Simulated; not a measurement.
Calculated with an electronic-structure code (gas phase, PBE0-D4/def2-TZVP geometries, no zero-point term in ΔE). CBS: MP2 limit from def2 TZ/QZ plus the TZ coupled-cluster correction, frozen cores. DFT in def2-TZVPP. Each species was taken in one conformer, which may not be the lowest.

Reaction (redistribution): `BN[SiH2]O` + `CN[SiH2]F` → `BN[SiH2]NC` + `O[SiH2]F`

(1) Is it downhill or uphill in electronic energy at CCSD(T)/CBS, and by how much? (Estimate.)

(2) What do these levels give: PBE, r2SCAN, PBE0, SCS-MP2/def2-TZVPP, CCSD/def2-TZVPP, MP2/def2-QZVPP? (Estimate.)

Largest T1 diagnostic among the species: 0.012.

Results:

(1) The program gave: Uphill: ΔE = +3.8 kJ/mol.

(2) The calculation gave: PBE 5.8, r2SCAN 4.5, PBE0 5.3, SCS-MP2/def2-TZVPP 3.7, CCSD/def2-TZVPP 3.9, MP2/def2-QZVPP 3.3 kJ/mol.

Wall times of runs on species here: PBE0-D4/def2-TZVP vibrational analysis (3 runs), 38 s to 3.2 min each. They ran on 2 threads of AMD EPYC 7R13 or Arm Neoverse V2 (where recorded). Some shared hosts; development build.
